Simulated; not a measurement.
Cost and result for the atomization energy of CH$_{6}$AlNSi (`[AlH2][CH]1N[SiH2]1`) (10 atoms, 10 bonds).

```csv
atom,x (Å),y (Å),z (Å)
Al1,1.267,-0.868,-1.086
C2,0.482,-0.048,0.467
N3,-0.808,-0.570,1.053
Si4,-1.109,0.861,0.140
H5,2.644,-0.279,-1.618
H6,0.468,-1.978,-1.889
H7,1.104,0.552,1.140
H8,-0.834,-0.539,2.064
H9,-1.913,0.707,-1.090
H10,-1.299,2.161,0.820
```

The species carries charge 0 and has multiplicity 1. Geometry: relaxed with PBE0-D4/def2-TZVP. Program: an electronic-structure code. All runs use 2 threads of an Arm Neoverse V2 on a shared host. Times are those of one run each, without the atoms' runs, and a repeat can differ threefold. Electronic energies, without spin–orbit coupling; frozen cores. CCSD(T)/CBS adds CCSD(T) − MP2 in def2-TZVPP to the MP2 limit, and its time is that of the two runs behind it. T1 = 0.013. B3LYP takes the VWN-RPA correlation (the form of Gaussian; ORCA's B3LYP/G). HSE06 is the plane-wave form, built on full-range PBE exchange.

CCSD(T)/CBS is a level of theory with its own doubt, some kJ/mol a heavy atom from the limit and from the frozen cores, so smaller differences don't rank the functionals.

```json
{"level": "LDA (SPW92)/def2-TZVPP", "functions": "230", "wall time": "1.7 s"}
{"level": "CCSD(T)/def2-SVP", "functions": "94", "wall time": "3.1 s"}
{"level": "PBE-D4/def2-TZVPP (with forces)", "functions": "230", "wall time": "3.5 s"}
{"level": "BHLYP-D4/def2-TZVPP", "functions": "230", "wall time": "3.9 s"}
{"level": "HSE06-D4/def2-TZVPP", "functions": "230", "wall time": "4.1 s"}
{"level": "CAM-B3LYP-D4/def2-TZVPP", "functions": "230", "wall time": "4.3 s"}
{"level": "B3LYP-D4/def2-TZVPP (with forces)", "functions": "230", "wall time": "6 s"}
{"level": "r2SCAN-D4/def2-TZVPP (with forces)", "functions": "230", "wall time": "7 s"}
{"level": "B2PLYP/def2-TZVPP", "functions": "230", "wall time": "7 s"}
{"level": "B97M-V/def2-TZVPP", "functions": "230", "wall time": "14 s"}
{"level": "MP2/def2-QZVPP", "functions": "434", "wall time": "26 s"}
{"level": "CCSD(T)/def2-TZVPP", "functions": "230", "wall time": "89 s"}
{"level": "CCSD(T)/CBS(def2)", "functions": "–", "wall time": "110 s"}
```

Q: What atomization energy does each give, and how far from CCSD(T)/CBS? (An estimate is asked.)

A: Computed: 
```csv
level,atomization (kJ/mol),difference from CCSD(T)/CBS,per bond
LDA (SPW92)/def2-TZVPP,3555.0,421.1,42.1
CCSD(T)/def2-SVP,2905.1,-228.8,-22.9
PBE-D4/def2-TZVPP (with forces),3165.0,31.1,3.1
BHLYP-D4/def2-TZVPP,3049.8,-84.1,-8.4
HSE06-D4/def2-TZVPP,3119.1,-14.8,-1.5
CAM-B3LYP-D4/def2-TZVPP,3142.7,8.8,0.9
B3LYP-D4/def2-TZVPP (with forces),3131.8,-2.1,-0.2
r2SCAN-D4/def2-TZVPP (with forces),3133.9,0.0,0.0
B2PLYP/def2-TZVPP,3089.1,-44.8,-4.5
B97M-V/def2-TZVPP,3170.9,37.0,3.7
MP2/def2-QZVPP,3122.3,-11.6,-1.2
CCSD(T)/def2-TZVPP,3036.2,-97.7,-9.8
CCSD(T)/CBS(def2),3133.9,0.0,0.0
```

From BLYP to BHLYP (50 % exact exchange), in def2-TZVPP and without D4, the atomization energy moves by −53.0 kJ/mol: exact exchange takes away binding that semilocal exchange gives to molecules. Leaving LDA and LC-ωPBE aside and taking each functional with its dispersion term where it has one, the values spread over 121.1 kJ/mol, from BHLYP-D4 to B97M-V. LDA lies +410.6 kJ/mol from PBE without D4, its usual overbinding. The D4 term adds +33.7 kJ/mol with B3LYP and +17.5 kJ/mol with PBE0; it sums over pairs of atoms, weighted by their polarisabilities, and B3LYP, whose exchange is more repulsive, gets the larger term.
